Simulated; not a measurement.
Results at the PBE0-D4/def2-TZVP geometry: HOMO–LUMO gap (PBE/def2-TZVPP) 4.18 eV; size of the dipole moment (B3LYP/def2-TZVPP) 1.99 D; ideal-gas entropy at 298 K and 1 bar (rigid rotor, harmonic PBE0-D4/def2-TZVP) 345 J/(mol·K).

Each molecule was computed in one conformer, which needn't be the lowest.

Problem. Which molecule gave them?
A. `C[SiH2]C1=NC1`
B. `C[SiH2]C1C=N1`
C. `NC#CC[SiH3]`
D. `CC([SiH3])=C=N`

Solution. A. The others give `NC#CC[SiH3]`: 4.84, 1.58, 351; `CC([SiH3])=C=N`: 4.31, 1.57, 344; `C[SiH2]C1C=N1`: 4.73, 1.45, 343.

B3LYP here is the variant with VWN-RPA as its local correlation; programs differ in this.

Wall-clock times of runs on species here: PBE0-D4/def2-TZVP vibrational analysis (4 runs), 71 s to 2.6 min each. They ran on 4 threads of AMD EPYC 7B13 or Arm Neoverse V2 (where recorded). Some shared hosts; development build.
